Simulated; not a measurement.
AlMe2(NMe2) (C4H12AlN). The state is a triplet with charge 0. Geometry PBE-D4/def2-SVP, that of the neutral singlet; atoms count from 1.

```
atom    x (Å)    y (Å)    z (Å)
 Al1   0.7858  -0.3689   0.0797
  C2   1.2169  -1.2246   1.8030
  H3   0.4634  -1.9901   2.0877
  H4   1.2476  -0.4873   2.6343
  H5   2.2054  -1.7283   1.7760
  C6   1.9927  -0.2911  -1.4774
  H7   3.0060  -0.6708  -1.2306
  H8   2.1115   0.7435  -1.8646
  H9   1.6121  -0.9035  -2.3235
 N10  -0.8434   0.4000  -0.0856
 C11  -1.8274   0.4361   0.9787
 C12  -1.3093   1.0468  -1.2968
 H13  -2.1027   1.4826   1.2622
 H14  -1.4452  -0.0654   1.8913
 H15  -2.7803  -0.0735   0.6900
 H16  -0.5378   1.0047  -2.0927
 H17  -2.2343   0.5658  -1.7019
 H18  -1.5610   2.1239  -1.1301
```

At PBE0-D4/def2-TZVP a singlet of charge 0 lies 4.54 eV below the triplet at the same geometry.

(1) Estimate the Mulliken populations from the PBE0/def2-TZVP orbitals of the program.

(2) Where does the spin sit?

(3) And the Mayer bond orders between heavy atoms (over 0.3)?

Results:

(1) 
```
atom  charge (e)  spin (α − β)
 Al1       -0.17          1.11
  C2       -0.61         -0.05
  H3        0.13          0.01
  H4        0.14          0.01
  H5        0.14          0.00
  C6       -0.61         -0.05
  H7        0.14          0.00
  H8        0.13          0.00
  H9        0.14          0.01
 N10        0.18          0.86
 C11       -0.33         -0.07
 C12       -0.33         -0.07
 H13        0.17          0.06
 H14        0.19          0.00
 H15        0.17          0.06
 H16        0.19          0.00
 H17        0.17          0.06
 H18        0.17          0.06
```
Mulliken values depend strongly on the basis.

(2) Summed by element: Al 1.11, C -0.24, H 0.27, N 0.86, of 2 unpaired in all. Largest on single atoms: Al1 1.11, N10 0.86, C11 -0.07.

(3) Al1–C2 0.95 (1.97 Å); Al1–C6 0.96 (1.97 Å); Al1–N10 0.64 (1.81 Å); N10–C11 0.99 (1.45 Å); N10–C12 0.99 (1.45 Å).
